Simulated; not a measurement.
## Which isomer of C2HBeF gives these data?

These gas-phase data were calculated for one isomer of C2HBeF at PBE0-D3(BJ)/def2-SVP (harmonic, unscaled wavenumbers; equilibrium rotational constants with average atomic masses):

```
rotational constants            : 3.123 GHz
all wavenumbers above 1500 cm⁻¹ : 3467, 2165
```

Candidates:

(1) `[BeH][C]#CF`, a singlet
(2) `C#[C][Be][F]`, a singlet
(3) `F[C]1=[CH][Be]1`, a singlet

Q: Which candidate do the data belong to?

A: Candidate (2). The band at 3467 cm⁻¹ lies where the ≡C–H stretch is expected; (1), (3) have no mode between 3300 and 3560 cm⁻¹.

The same quantities for all candidates:

```tsv
	rotational constants (GHz)	wavenumbers above 1500 cm⁻¹	E above the lowest, PBE0-D3(BJ)/def2-SVP (kcal/mol)
(1)	3.851	2350, 2201	73.8
(2)	3.123	3467, 2165	0.0
(3)	31.99, 7.838, 6.296	3212, 1579	90.3
```

Harmonic stretches to hydrogen usually lie a few per cent above observed fundamentals. Programs: an electronic-structure code.

Cost: 6 timed runs behind this (inputs of 5 atoms) took 4.5 to 28 s of wall time each (median 18 s), on one thread of Arm Neoverse V1. The hosts were shared with other jobs. The program was a development build.
